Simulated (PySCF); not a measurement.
The aim was a calculation of C$_{3}$H$_{4}$N$_{2}$, charge -1, doublet (typed; the unrestricted solution is spin-contaminated), geometry from GFN2-xTB (a state made from the parent by changing its charge; the spin is typed, not shown lowest) (in this run its highest filled SCF level lies above zero, so its values depend strongly on the basis, on diffuse functions most of all) with CCSD/STO-3G run with PySCF.

PySCF was given this input:
```python
from pyscf import gto, scf, cc

mol = gto.M(
    atom='''
C    -0.84652934   -0.79820206   -0.09033747
C    -0.98675970    0.56810509   -0.20046441
N     0.30353582    1.16944435    0.00193029
C     1.10396885   -0.00117219    0.31192324
N     0.41553358   -1.16883674    0.17615163
H    -1.63968728   -1.53536007   -0.17101545
H    -1.83265158    1.17121505   -0.49959039
H     0.64061912    1.70945800   -0.82541420
H     2.17415517    0.03804876    0.12271830
''',
    basis='sto-3g',
    charge=-1,
    verbose=4,
)

mf = scf.UHF(mol)
mf.kernel()

mycc = cc.CCSD(mf)
mycc.kernel()
print('E(CCSD) = %.10f' % mycc.e_tot)
```

What the program printed (banner, timings and long lists left out):

```
Traceback (most recent call last):
  File "input.py", line 3, in <module>
  File "site-packages/pyscf/gto/mole.py", line 119, in M
  File "site-packages/pyscf/gto/mole.py", line 2604, in build
  File "site-packages/pyscf/gto/mole.py", line 2392, in nelec
RuntimeError: Electron number 37 and spin 0 are not consistent
Note mol.spin = 2S = Nalpha - Nbeta, not 2S+1
```

Why isn't this the intended calculation, and what should change?

spin was left out for an open shell. The program stops before any SCF cycle: `RuntimeError: Electron number 37 and spin 0 are not consistent`. Mend: spin=1.
```diff
     charge=-1,
+    spin=1,
 )
```
The mended run converges to -222.07005 Eh.
